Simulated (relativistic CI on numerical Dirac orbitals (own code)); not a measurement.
# One change at a time: Mt CIX

Base calculation: Dirac-Coulomb-Breit CI, separate exchange-only KLI orbitals for each configuration, model QED (radiative potential, 1s self-energy scaled to tabulated hydrogen-like ionisation energies).

Configurations in the expansion: 1s, 2s, 2p, 3s, 3p, 3d, 4s, 4p, 4d, 4f, 5s, 5p, 5d, 5f, 5g, 6s, 6p, 6d. Levels of other configurations are missing.

Variants: (1) QED terms removed; (2) non-relativistic limit. Shifts of the energy above 1s 2S_1/2, in eV, for the lowest level and the first level of each name with at least 55 % of one term (blank where a level changes its place among those of its configuration and J or its character, or is not in the variant):

```
     Level    Base  Δ(1)    Δ(2)
 1s 2S_1/2       0     0       0
2p 2P°_1/2  146610  +447  -25406
 2s 2S_1/2  146899  +380  -25691
2p 2P°_3/2  157477  +456  -36273
3p 2P°_1/2  177372  +473  -33716
 3s 2S_1/2  177456  +453  -33799
 3d 2D_3/2  180605  +481  -36949
3p 2P°_3/2  180612  +474  -36956
 3d 2D_5/2  181315  +480  -37660
4p 2P°_1/2  187618  +478  -36105
 4s 2S_1/2  187652  +470  -36139
 4d 2D_3/2  188954  +481  -37440
4p 2P°_3/2  188957  +478  -37443
4f 2F°_5/2  189257  +482  -37743
 4d 2D_5/2  189258  +481  -37744
4f 2F°_7/2  189397  +481  -37884
5p 2P°_1/2  192155  +480  -37004
 5s 2S_1/2  192172  +476  -37021
 5d 2D_3/2  192825  +481  -37674
5p 2P°_3/2  192826  +480  -37676
5f 2F°_5/2  192980  +482  -37829
 5d 2D_5/2  192981  +481  -37830
```

Cost: 3 timed runs behind this took 0.19 to 1.4 s of wall time each, on one thread (processor not recorded).
